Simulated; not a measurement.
The californium ion Cf3+, 95 electrons, occupied as [Rn] 5f9 (the NIST ground configuration).

Calculated with a radial shooting solver on a logarithmic mesh with Libxc functionals: Dirac Kohn-Sham, LDA (Slater exchange, Perdew-Wang correlation), spin-unpolarised, spherical densities, finite nucleus; open shells fill j = l - 1/2 first; Fermi nuclear charge, rms radius 5.84 fm (estimated from 0.836 A^(1/3) + 0.57 fm).

Energy parts (hartree):
part                       energy
total                 -33057.9455
kinetic                41943.8880
electron-nucleus      -86604.9753
Hartree                12125.2584
exchange-correlation    -522.1166

Orbitals (lengths in bohr, moments of r in powers of bohr; r(max) is where P^2 peaks; r(90%) holds 90 % of the orbital's charge):
| orbital | occ. | eigenvalue (hartree) | <r> | r(max) | r(90%) |
|---|---|---|---|---|---|
| 1s1/2 | 2 | -4962.598 | 0.01241 | 0.007220 | 0.0232 |
| 2s1/2 | 2 | -950.7495 | 0.05120 | 0.04401 | 0.0814 |
| 2p1/2 | 2 | -920.4189 | 0.04102 | 0.03076 | 0.0701 |
| 2p3/2 | 4 | -727.1071 | 0.05209 | 0.04051 | 0.0848 |
| 3s1/2 | 2 | -245.5440 | 0.1337 | 0.1247 | 0.198 |
| 3p1/2 | 2 | -231.3508 | 0.1250 | 0.1148 | 0.190 |
| 3p3/2 | 4 | -186.0813 | 0.1448 | 0.1340 | 0.217 |
| 3d3/2 | 4 | -163.5015 | 0.1244 | 0.1025 | 0.194 |
| 3d5/2 | 6 | -154.6618 | 0.1301 | 0.1075 | 0.201 |
| 4s1/2 | 2 | -65.53830 | 0.2889 | 0.2765 | 0.414 |
| 4p1/2 | 2 | -58.95397 | 0.2859 | 0.2716 | 0.415 |
| 4p3/2 | 4 | -46.76944 | 0.3242 | 0.3083 | 0.468 |
| 4d3/2 | 4 | -36.28482 | 0.3184 | 0.2950 | 0.471 |
| 4d5/2 | 6 | -34.09713 | 0.3295 | 0.3052 | 0.486 |
| 4f5/2 | 6 | -20.27012 | 0.3132 | 0.2554 | 0.482 |
| 4f7/2 | 8 | -19.67040 | 0.3185 | 0.2598 | 0.490 |
| 5s1/2 | 2 | -15.76492 | 0.5897 | 0.5645 | 0.832 |
| 5p1/2 | 2 | -13.06838 | 0.6082 | 0.5766 | 0.865 |
| 5p3/2 | 4 | -9.94985 | 0.6892 | 0.6503 | 0.980 |
| 5d3/2 | 4 | -5.98414 | 0.7568 | 0.6911 | 1.10 |
| 5d5/2 | 6 | -5.51995 | 0.7847 | 0.7146 | 1.14 |
| 6s1/2 | 2 | -3.09807 | 1.291 | 1.184 | 1.83 |
| 6p1/2 | 2 | -2.28692 | 1.428 | 1.280 | 2.05 |
| 6p3/2 | 4 | -1.77566 | 1.668 | 1.485 | 2.40 |
| 5f5/2 | 6 | -1.23388 | 1.115 | 0.8592 | 1.77 |
| 5f7/2 | 3 | -1.17010 | 1.147 | 0.8768 | 1.83 |

The highest occupied level is 5f7/2 at -31.840 eV. The electron density at the nucleus is 1.023e+07 e/bohr^3. For comparison, the ionisation energy in NIST's Atomic Spectra Database is 37.7 eV (semi-empirical). In exact Kohn-Sham theory the highest level is minus the ionisation energy, but local and semilocal functionals leave it too shallow, through self-interaction and a potential that decays too fast; potentials with the right tail come closer. Summed over all electrons, <r^2> = 49.21 bohr^2, which gives a Langevin (diamagnetic) susceptibility term of -39 x 10^-6 cm^3/mol. The density falls to 0.001 e/bohr^3 at r = 3.39 bohr.

Beside tabulated values, note that spin-unpolarised runs miss the spin-polarisation part of the exchange energy of open shells.

The run behind this took 0.26 s of wall time on one thread (processor not recorded).
